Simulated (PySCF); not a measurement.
Mean harmonic wavenumber (cm⁻¹) of eight silicon and germanium compounds: PBE-D3(BJ) beside PBE0-D3(BJ), computed with PySCF for isolated molecules in the bases named; differences from unrounded values. The eight are the first of their class met in an unordered collection, after screening for sound electronic states; none was chosen by its value. Each level has its own optimised geometry.

| molecule | basis | PBE0-D3(BJ) | PBE-D3(BJ) | difference |
|---|---|---|---|---|
| CH10FNSi3, SMILES N[Si@@H]([SiH2]F)[SiH2]C | def2-SVP | 1144 | 1107 | -37 |
| Si(F)2(OH)(OSiH3) (F₂H₄O₂Si₂), SMILES [SiH3]O[Si](F)(F)O | def2-SVP | 935 | 903 | -31 |
| C2H8N2Si2, SMILES CN[Si@H]1C=N[SiH2]1 | def2-SVP | 1238 | 1192 | -46 |
| C₅H₁₂Si, SMILES C[C@@H]1C[C@@]1(C)[SiH3] | def2-SVP | 1395 | 1349 | -46 |
| Si(F)3(SiH3) (F₃H₃Si₂), SMILES F[Si](F)(F)[SiH3] | def2-SVP | 838 | 809 | -29 |
| CH₅BrFNSi, SMILES C[Si](N)(F)Br | def2-SVP | 1234 | 1196 | -38 |
| C4H10Si2, SMILES C=C[Si@H]1CC[SiH2]1 | def2-SVP | 1288 | 1245 | -42 |
| C2H7ClOSi2, SMILES C=C([SiH3])[Si@H](O)Cl | def2-SVP | 1106 | 1068 | -38 |

PBE-D3(BJ) lies below PBE0-D3(BJ) in 8 and above it in 0 of the eight; the mean signed difference is -38 and the largest -46 cm⁻¹.
